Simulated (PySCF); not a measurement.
CH₃Be, quartet, geometry from GFN2-xTB of the parent state (such geometries of metal compounds can be far from the true shape) (a higher spin typed on purpose: CH₃Be is a radical with a doublet ground state, so the quartet is an excited state).

Input for PySCF:
```python
from pyscf import gto, scf, dft

mol = gto.Mole()
mol.atom = '''
    Be   -0.90817674   -0.55777950   -0.75170537
    C     0.30312316    0.18617069    0.25089754
    H     0.87268729   -0.53036653    0.84575680
    H    -0.10734194    0.89666248    0.97090187
    H     1.04862262    0.74779794   -0.31522242
'''
mol.basis = 'def2-svp'
mol.spin = 3
mol.verbose = 4
mol.build()

mf = dft.UKS(mol)
mf.xc = 'b3lyp'
mf.kernel()
```

Problem. What does this run give for the number of basis functions, <S^2>, total energy, nuclear repulsion energy, dipole moment, HOMO energy?

Solution. 
```json
{
  "number_of_basis_functions": "38",
  "<S^2>": "3.752",
  "total_energy": "-54.3286 Eh",
  "nuclear_repulsion_energy": "19.5954 Eh",
  "dipole_moment": "4.85 D",
  "HOMO energy": "-2.94 eV"
}
```

These values belong to the state on which the SCF converged, which isn't shown to be the lowest.
